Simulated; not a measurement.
Consider the ligand exchange at the Al–N bond: `C=C=[N][AlH2]` + `OC=S` → `[AlH2][O]C=S` + `C=C=N`.

Isolated molecules relaxed with PBE0-D4/def2-TZVP; ΔE leaves out vibrations. CBS: MP2 limit from def2 TZ/QZ plus the TZ coupled-cluster correction, frozen cores. This one scheme is used for every species. Functionals use def2-TZVPP. One conformer a species, not always the lowest.

| species | r2SCAN energy (Eh) |
| --- | --- |
| `C=C=[N][AlH2]` | -375.72951 |
| `OC=S` | -512.67920 |
| `[AlH2][O]C=S` | -755.72285 |
| `C=C=N` | -132.68977 |

Problem. Work out ΔE.

Solution. ΔE = (-755.72285) + (-132.68977) − (-375.72951) − (-512.67920) = -0.00391 Eh = -10.3 kJ/mol. CCSD(T)/CBS gives -17.9 kJ/mol.

Largest T1 diagnostic among the species: 0.018.

From BLYP to BHLYP (50 % exact exchange), in def2-TZVPP and without D4, ΔE moves by −3.6 kJ/mol. Leaving LDA and LC-ωPBE aside and taking each functional with its dispersion term where it has one, the values, not all of them listed here, spread over 8.1 kJ/mol, from ωB97X-V to PBE-D4.

Wall times of runs on species here (5 to 8 atoms): PBE-D4/def2-TZVPP single point (4 runs), 0.6 to 2 s each; PBE0-D4/def2-TZVP vibrational analysis (4 runs), 15 to 86 s each. They ran on 2 to 4 threads of various AMD EPYC, Arm Neoverse and Intel Xeon processors. The hosts were shared, and the program was a development build.
